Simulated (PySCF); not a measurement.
Compounds:
1. `C=CCN[SiH3]`, C3H9NSi
2. `CC(C/P=C/C=C)(C)C`, C8H15P
3. SMILES C/C=N/[SiH2]C, C3H9NSi
4. SMILES CC/C=N\[SiH3], C3H9NSi
5. `InChI=1S/C3H5N3/c1-6-4-2-3-5-6/h2-3H,1H3`
6. 1-methyl-1,2,3-triazole, C3H5N3

PySCF calculation with shieldings: GIAO PBE0/pcSseg-1 and GFN2-xTB geometry; isolated molecule, a single conformation, equivalent nuclei averaged, relativity neglected.

Shifts are taken against calculated references (same method and geometry level): $^{1}$H (σ = 31.72 ppm) and $^{13}$C (σ = 186.93 ppm) vs TMS. Shifts are as computed. Against solution values, carbons near 30 ppm lie about +3 ppm off and those near 130 ppm about +5 ppm. Of 1211 compounds with measured shifts, 218 miss one by over three times the rms of a fit or turn the order of signals round; such compounds aren't used in these exercises. OH and NH positions are gas-phase values without hydrogen bonding to other molecules.

Task: Which show a $^{13}$C signal between 100 and 160 ppm?

Result: 1 (150.6, 120.4: alkene CH, terminal =CH2 carbon); 2 (148.2, 124.8: alkene CH, terminal =CH2 carbon); 5 (138.4: aromatic CH next to a ring nitrogen); 6 (139.1, 129.1: aromatic CH next to a ring nitrogen).

Task: Which show a $^{1}$H signal below 0.7 ppm from a carbon-bound hydrogen?

Result: 3 (0.30: hydrogen on a methyl carbon bonded to Si).

Task: Which give exactly 2 $^{13}$C signals?

Result: 5 (δ 138.4, 41.6).

Time and hardware: 6 timed runs behind this (PBE0/pcSseg-1 NMR shielding; inputs of 11 to 24 atoms) took 9.5 to 82 s of wall time each (median 18 s), on one thread of various Arm Neoverse and Intel Xeon processors (where recorded). Some hosts were shared with other jobs.
